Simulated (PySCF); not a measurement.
PySCF input file for H6NSi2, SMILES [SiH3][N][SiH3], multiplicity 2, ωB97X/def2-TZVPD. The structure is a stationary point at PBE0-D3(BJ)/def2-SVP. The isomer is the one that the SMILES or the coordinates give; other isomers of the formula were not compared.

```python
import numpy as np
from pyscf import gto, scf, dft, lo
from pyscf.data import radii
from pyscf.prop.polarizability import uks as pol

mol = gto.M(
    atom='''
    Si    0.00282496   -0.08113630    1.62616685
    N     0.02255494    0.51907505    0.00000000
    Si    0.00282496   -0.08113630   -1.62616685
    H     0.45401074   -1.50099629    1.79104184
    H    -1.42412465    0.02405826    2.07060830
    H     0.85162212    0.79608349    2.48600288
    H     0.85162212    0.79608349   -2.48600287
    H     0.45401074   -1.50099628   -1.79104185
    H    -1.42412465    0.02405826   -2.07060830
    ''',
    basis='def2-TZVPD',
    charge=0,
    spin=1,
    max_memory=1600,
    verbose=4,
)
mf = dft.UKS(mol, xc='wb97x').density_fit(auxbasis='def2-universal-jkfit')
mf.grids.level = 3
mf.conv_tol = 1e-10
mf.max_cycle = 100
mf.kernel()
fine, coarse = mf.grids, dft.Grids(mol).set(level=1).build(with_non0tab=True)
for _ in range(3):  # follow internal instabilities
    mf.grids = coarse
    mo, _, stable, _ = mf.stability(return_status=True, nroots=4)
    mf.grids = fine
    if stable:
        break
    mf.kernel(mf.make_rdm1(mo, mf.mo_occ))
mf.analyze()

# [left out here: the lines that compute and print the populations, bond orders and multipoles]
```

Output:

```
PySCF version 2.14.0

[INPUT] verbose = 4
[INPUT] num. atoms = 9
[INPUT] num. electrons = 41
[INPUT] charge = 0
[INPUT] spin (= nelec alpha-beta = 2S) = 1
[INPUT] symmetry False subgroup None
[INPUT] Mole.unit = angstrom
[INPUT] Symbol           X                Y                Z      unit          X                Y                Z       unit  Magmom
[INPUT]  1 Si     0.002824960000  -0.081136300000   1.626166850000 AA    0.005338400713  -0.153325385761   3.073009979347 Bohr   0.0
[INPUT]  2 N      0.022554940000   0.519075050000   0.000000000000 AA    0.042622659356   0.980909682595   0.000000000000 Bohr   0.0
[INPUT]  3 Si     0.002824960000  -0.081136300000  -1.626166850000 AA    0.005338400713  -0.153325385761  -3.073009979347 Bohr   0.0
[INPUT]  4 H      0.454010740000  -1.500996290000   1.791041840000 AA    0.857955956211  -2.836471902088   3.384578555237 Bohr   0.0
[INPUT]  5 H     -1.424124650000   0.024058260000   2.070608300000 AA   -2.691205555742   0.045463522434   3.912882598251 Bohr   0.0
[INPUT]  6 H      0.851622120000   0.796083490000   2.486002880000 AA    1.609332568421   1.504379768388   4.697864588080 Bohr   0.0
[INPUT]  7 H      0.851622120000   0.796083490000  -2.486002870000 AA    1.609332568421   1.504379768388  -4.697864569183 Bohr   0.0
[INPUT]  8 H      0.454010740000  -1.500996280000  -1.791041850000 AA    0.857955956211  -2.836471883191  -3.384578574134 Bohr   0.0
[INPUT]  9 H     -1.424124650000   0.024058260000  -2.070608300000 AA   -2.691205555742   0.045463522434  -3.912882598251 Bohr   0.0

nuclear repulsion = 143.327089131375
number of shells = 73
number of NR pGTOs = 256
number of NR cGTOs = 177
basis = def2-TZVPD
ecp = {}


[settings echo left out]
init E= -636.983633900839
  alpha nocc = 21  HOMO = -0.275499491328935  LUMO = 0.008223394587489
  beta  nocc = 20  HOMO = -0.299152586411866  LUMO = -0.275499491328935

WARN: HOMO -0.275499491328935 >= LUMO -0.275499491328935

cycle= 1 E= -637.26538147896  delta_E= -0.282  |g|= 0.263  |ddm|= 1.61
  alpha nocc = 21  HOMO = -0.318696682295842  LUMO = 0.0557681164929084
  beta  nocc = 20  HOMO = -0.305990835045492  LUMO = -0.056509218799377
  HOMO = -0.305990835045  LUMO = -0.0565092187994  gap/eV = 6.78874
cycle= 2 E= -637.286082360291  delta_E= -0.0207  |g|= 0.251  |ddm|= 0.336
  alpha nocc = 21  HOMO = -0.387330039584388  LUMO = 0.055224147908654
  beta  nocc = 20  HOMO = -0.374384608391274  LUMO = -0.0992385528842732
  HOMO = -0.374384608391  LUMO = -0.0992385528843  gap/eV = 7.48711
cycle= 3 E= -637.31407821657  delta_E= -0.028  |g|= 0.0393  |ddm|= 0.174
  alpha nocc = 21  HOMO = -0.381208720752884  LUMO = 0.0594568121998994
  beta  nocc = 20  HOMO = -0.366459841911485  LUMO = -0.0733332511656357
  HOMO = -0.366459841911  LUMO = -0.0733332511656  gap/eV = 7.97638
cycle= 4 E= -637.316548215564  delta_E= -0.00247  |g|= 0.0171  |ddm|= 0.0667
  alpha nocc = 21  HOMO = -0.385547634730089  LUMO = 0.0587842422603985
  beta  nocc = 20  HOMO = -0.369652433539592  LUMO = -0.0706025877175378
  HOMO = -0.36965243354  LUMO = -0.0706025877175  gap/eV = 8.13756
cycle= 5 E= -637.317128732257  delta_E= -0.000581  |g|= 0.00639  |ddm|= 0.0331
  alpha nocc = 21  HOMO = -0.385489233962272  LUMO = 0.0586997562676926
  beta  nocc = 20  HOMO = -0.368818856128641  LUMO = -0.0688842671139867
  HOMO = -0.368818856129  LUMO = -0.068884267114  gap/eV = 8.16164
cycle= 6 E= -637.317245740338  delta_E= -0.000117  |g|= 0.0023  |ddm|= 0.0125
  alpha nocc = 21  HOMO = -0.385982443028512  LUMO = 0.0586963635903789
  beta  nocc = 20  HOMO = -0.368962285914236  LUMO = -0.0685369759655146
  HOMO = -0.368962285914  LUMO = -0.0685369759655  gap/eV = 8.17499
cycle= 7 E= -637.317262611218  delta_E= -1.69e-05  |g|= 0.000727  |ddm|= 0.00604
  alpha nocc = 21  HOMO = -0.386177926576865  LUMO = 0.0586678938102778
  beta  nocc = 20  HOMO = -0.369081358937422  LUMO = -0.0685590101816871
  HOMO = -0.369081358937  LUMO = -0.0685590101817  gap/eV = 8.17763
cycle= 8 E= -637.317264343368  delta_E= -1.73e-06  |g|= 0.000365  |ddm|= 0.00211
  alpha nocc = 21  HOMO = -0.386139787982572  LUMO = 0.0586821729476411
  beta  nocc = 20  HOMO = -0.369030302888845  LUMO = -0.0685376943053413
  HOMO = -0.369030302889  LUMO = -0.0685376943053  gap/eV = 8.17682
cycle= 9 E= -637.317265080189  delta_E= -7.37e-07  |g|= 0.000292  |ddm|= 0.000992
  alpha nocc = 21  HOMO = -0.38615187229998  LUMO = 0.0586787850883928
  beta  nocc = 20  HOMO = -0.369040241985346  LUMO = -0.0685489527183734
  HOMO = -0.369040241985  LUMO = -0.0685489527184  gap/eV = 8.17678
cycle= 10 E= -637.317265690921  delta_E= -6.11e-07  |g|= 0.000265  |ddm|= 0.000855
  alpha nocc = 21  HOMO = -0.386155376880497  LUMO = 0.0586792422665395
  beta  nocc = 20  HOMO = -0.369050856609839  LUMO = -0.0685576778975303
  HOMO = -0.36905085661  LUMO = -0.0685576778975  gap/eV = 8.17684
cycle= 11 E= -637.317267300083  delta_E= -1.61e-06  |g|= 0.000193  |ddm|= 0.00273
[...]
pop of  1 N 4s        0.00079 | 0.00092
pop of  1 N 5s        0.00007 | 0.00009
pop of  1 N 6s        0.00012 | 0.00011
pop of  1 N 2px       0.91381 | 0.05038
pop of  1 N 2py       0.86129 | 0.84009
pop of  1 N 2pz       0.70412 | 0.68448
pop of  1 N 3px       0.00542 | 0.00013
pop of  1 N 3py       0.00648 | 0.00830
pop of  1 N 3pz       0.00031 | 0.00029
pop of  1 N 4px       0.00013 | 0.00004
pop of  1 N 4py       0.00023 | 0.00024
pop of  1 N 4pz       0.00140 | 0.00135
pop of  1 N 3dxy      0.00115 | 0.00006
pop of  1 N 3dyz      0.00139 | 0.00125
pop of  1 N 3dz^2     0.00100 | 0.00189
pop of  1 N 3dxz      0.00001 | 0.00002
pop of  1 N 3dx2-y2    0.00112 | 0.00101
pop of  1 N 4dxy      0.00026 | 0.00009
pop of  1 N 4dyz      0.00040 | 0.00039
pop of  1 N 4dz^2     0.00019 | 0.00013
pop of  1 N 4dxz      0.00016 | 0.00011
pop of  1 N 4dx2-y2    0.00019 | 0.00015
pop of  1 N 5dxy      0.00014 | 0.00014
pop of  1 N 5dyz      0.00056 | 0.00058
pop of  1 N 5dz^2     0.00040 | 0.00049
pop of  1 N 5dxz      0.00015 | 0.00011
pop of  1 N 5dx2-y2    0.00025 | 0.00027
pop of  1 N 4f-3      0.00001 | 0.00001
pop of  1 N 4f-2      0.00000 | 0.00000
pop of  1 N 4f-1      0.00032 | 0.00038
pop of  1 N 4f+0      0.00029 | 0.00044
pop of  1 N 4f+1      0.00015 | 0.00002
pop of  1 N 4f+2      0.00001 | 0.00002
pop of  1 N 4f+3      0.00001 | 0.00000
pop of  2 Si 1s        0.99999 | 0.99999
pop of  2 Si 2s        0.99984 | 0.99984
pop of  2 Si 3s        0.51109 | 0.51893
pop of  2 Si 4s        0.00182 | 0.00179
pop of  2 Si 5s        0.00027 | 0.00030
pop of  2 Si 6s        0.00012 | 0.00013
pop of  2 Si 2px       0.99993 | 0.99993
pop of  2 Si 2py       0.99993 | 0.99993
pop of  2 Si 2pz       0.99993 | 0.99993
pop of  2 Si 3px       0.41038 | 0.43476
pop of  2 Si 3py       0.40413 | 0.41072
pop of  2 Si 3pz       0.28780 | 0.30414
pop of  2 Si 4px       0.00437 | 0.00363
pop of  2 Si 4py       0.00429 | 0.00438
pop of  2 Si 4pz       0.00319 | 0.00342
pop of  2 Si 5px       0.00026 | 0.00020
pop of  2 Si 5py       0.00037 | 0.00037
pop of  2 Si 5pz       0.00089 | 0.00096
pop of  2 Si 6px       0.00002 | 0.00002
pop of  2 Si 6py       0.00003 | 0.00003
pop of  2 Si 6pz       0.00006 | 0.00006
pop of  2 Si 3dxy      0.00253 | 0.00224
pop of  2 Si 3dyz      0.00574 | 0.00667
pop of  2 Si 3dz^2     0.00518 | 0.00556
pop of  2 Si 3dxz      0.00789 | 0.00094
pop of  2 Si 3dx2-y2    0.00443 | 0.00462
pop of  2 Si 4dxy      0.00053 | 0.00048
pop of  2 Si 4dyz      0.00078 | 0.00079
pop of  2 Si 4dz^2     0.00059 | 0.00060
pop of  2 Si 4dxz      0.00079 | 0.00066
pop of  2 Si 4dx2-y2    0.00082 | 0.00072
pop of  2 Si 5dxy      0.00014 | 0.00014
pop of  2 Si 5dyz      0.00047 | 0.00052
pop of  2 Si 5dz^2     0.00038 | 0.00041
pop of  2 Si 5dxz      0.00034 | 0.00013
pop of  2 Si 5dx2-y2    0.00040 | 0.00037
pop of  2 Si 4f-3      0.00011 | 0.00011
pop of  2 Si 4f-2      0.00011 | 0.00012
pop of  2 Si 4f-1      0.00035 | 0.00031
pop of  2 Si 4f+0      0.00040 | 0.00039
pop of  2 Si 4f+1      0.00020 | 0.00007
pop of  2 Si 4f+2      0.00013 | 0.00009
pop of  2 Si 4f+3      0.00031 | 0.00030
pop of  3 H 1s        0.55844 | 0.55694
pop of  3 H 2s        0.00127 | 0.00129
pop of  3 H 3s        0.00065 | 0.00071
pop of  3 H 2px       0.00046 | 0.00046
pop of  3 H 2py       0.00190 | 0.00186
pop of  3 H 2pz       0.00033 | 0.00035
pop of  3 H 3px       0.00041 | 0.00043
pop of  3 H 3py       0.00047 | 0.00050
pop of  3 H 3pz       0.00036 | 0.00038
pop of  4 H 1s        0.56841 | 0.51318
pop of  4 H 2s        0.00141 | 0.00127
pop of  4 H 3s        0.00050 | 0.00018
pop of  4 H 2px       0.00204 | 0.00160
pop of  4 H 2py       0.00031 | 0.00025
pop of  4 H 2pz       0.00046 | 0.00046
pop of  4 H 3px       0.00035 | 0.00021
pop of  4 H 3py       0.00042 | 0.00042
pop of  4 H 3pz       0.00056 | 0.00038
pop of  5 H 1s        0.55721 | 0.53422
pop of  5 H 2s        0.00143 | 0.00137
pop of  5 H 3s        0.00048 | 0.00036
pop of  5 H 2px       0.00088 | 0.00085
pop of  5 H 2py       0.00113 | 0.00091
pop of  5 H 2pz       0.00078 | 0.00084
pop of  5 H 3px       0.00040 | 0.00037
pop of  5 H 3py       0.00035 | 0.00036
pop of  5 H 3pz       0.00073 | 0.00064
pop of  6 H 1s        0.55721 | 0.53422
pop of  6 H 2s        0.00143 | 0.00137
pop of  6 H 3s        0.00048 | 0.00036
pop of  6 H 2px       0.00088 | 0.00085
pop of  6 H 2py       0.00113 | 0.00091
pop of  6 H 2pz       0.00078 | 0.00084
pop of  6 H 3px       0.00040 | 0.00037
pop of  6 H 3py       0.00035 | 0.00036
pop of  6 H 3pz       0.00073 | 0.00064
pop of  7 H 1s        0.55844 | 0.55694
pop of  7 H 2s        0.00127 | 0.00129
pop of  7 H 3s        0.00065 | 0.00071
pop of  7 H 2px       0.00046 | 0.00046
pop of  7 H 2py       0.00190 | 0.00186
pop of  7 H 2pz       0.00033 | 0.00035
pop of  7 H 3px       0.00041 | 0.00043
pop of  7 H 3py       0.00047 | 0.00050
pop of  7 H 3pz       0.00036 | 0.00038
pop of  8 H 1s        0.56841 | 0.51318
pop of  8 H 2s        0.00141 | 0.00127
pop of  8 H 3s        0.00050 | 0.00018
pop of  8 H 2px       0.00204 | 0.00160
pop of  8 H 2py       0.00031 | 0.00025
pop of  8 H 2pz       0.00046 | 0.00046
pop of  8 H 3px       0.00035 | 0.00021
pop of  8 H 3py       0.00042 | 0.00042
pop of  8 H 3pz       0.00056 | 0.00038
In total            21.00000 | 20.00000
 [note: PySCF takes these on meta-Lowdin orbitals]
 ** Mulliken atomic charges   ( Nelec_alpha | Nelec_beta ) **
charge of  0Si =      0.62899  (     6.66132      6.70969 )
charge of  1N =     -0.61209  (     4.27303      3.33906 )
charge of  2Si =      0.62899  (     6.66132      6.70969 )
charge of  3H =     -0.12722  (     0.56430      0.56291 )
charge of  4H =     -0.09242  (     0.57447      0.51795 )
charge of  5H =     -0.10331  (     0.56339      0.53991 )
charge of  6H =     -0.10331  (     0.56339      0.53991 )
charge of  7H =     -0.12722  (     0.56430      0.56291 )
charge of  8H =     -0.09242  (     0.57447      0.51795 )
Dipole moment(X, Y, Z, Debye):  0.07803, -0.62884, -0.00000
Mulliken charges [ 0.2844 -0.0542  0.2844 -0.0892 -0.0755 -0.0925 -0.0925 -0.0892 -0.0755] spin [0.0237 0.8394 0.0237 0.0009 0.0391 0.0167 0.0167 0.0009 0.0391]
lowdin charges [ 0.4304 -0.3484  0.4304 -0.0924 -0.075  -0.0888 -0.0888 -0.0924 -0.075 ] spin [ 0.0872  0.7414  0.0872 -0.0016  0.0322  0.0115  0.0115 -0.0016  0.0322]
meta_lowdin charges [ 0.629  -0.6121  0.629  -0.1272 -0.0924 -0.1033 -0.1033 -0.1272 -0.0924] spin [-0.0484  0.934  -0.0484  0.0014  0.0565  0.0235  0.0235  0.0014  0.0565]
bond order Si1-N2: Mayer 1.108, Wiberg (Lowdin) 1.668
bond order Si1-Si3: Mayer 0.053, Wiberg (Lowdin) 0.287
bond order N2-Si3: Mayer 1.108, Wiberg (Lowdin) 1.668
bond order Si1-H4: Mayer 0.955, Wiberg (Lowdin) 0.912
bond order N2-H4: Mayer -0.001, Wiberg (Lowdin) 0.141
bond order Si1-H5: Mayer 0.946, Wiberg (Lowdin) 0.885
bond order N2-H5: Mayer 0.014, Wiberg (Lowdin) 0.174
bond order H4-H5: Mayer 0.005, Wiberg (Lowdin) 0.112
bond order Si1-H6: Mayer 0.970, Wiberg (Lowdin) 0.908
bond order N2-H6: Mayer -0.002, Wiberg (Lowdin) 0.159
bond order H4-H6: Mayer 0.009, Wiberg (Lowdin) 0.118
bond order H5-H6: Mayer 0.008, Wiberg (Lowdin) 0.111
bond order N2-H7: Mayer -0.002, Wiberg (Lowdin) 0.159
bond order Si3-H7: Mayer 0.970, Wiberg (Lowdin) 0.908
bond order N2-H8: Mayer -0.001, Wiberg (Lowdin) 0.141
bond order Si3-H8: Mayer 0.955, Wiberg (Lowdin) 0.912
bond order H7-H8: Mayer 0.009, Wiberg (Lowdin) 0.118
bond order N2-H9: Mayer 0.014, Wiberg (Lowdin) 0.174
bond order Si3-H9: Mayer 0.946, Wiberg (Lowdin) 0.885
bond order H7-H9: Mayer 0.008, Wiberg (Lowdin) 0.111
bond order H8-H9: Mayer 0.005, Wiberg (Lowdin) 0.112
dipole / D [ 0.078  -0.6288 -0.    ] traceless quadrupole (Buckingham) / D A [[ 0.7079  0.3303 -0.    ]
 [ 0.3303 -2.9444  0.    ]
 [-0.      0.      2.2365]]
ESP charges [ 0.4211 -0.391   0.4211 -0.0853 -0.0687 -0.0715 -0.0715 -0.0853 -0.0687]
Isotropic polarizability 65.5544924243
Polarizability anisotropy 21.0438235439
```

The calculation finished and met its thresholds.
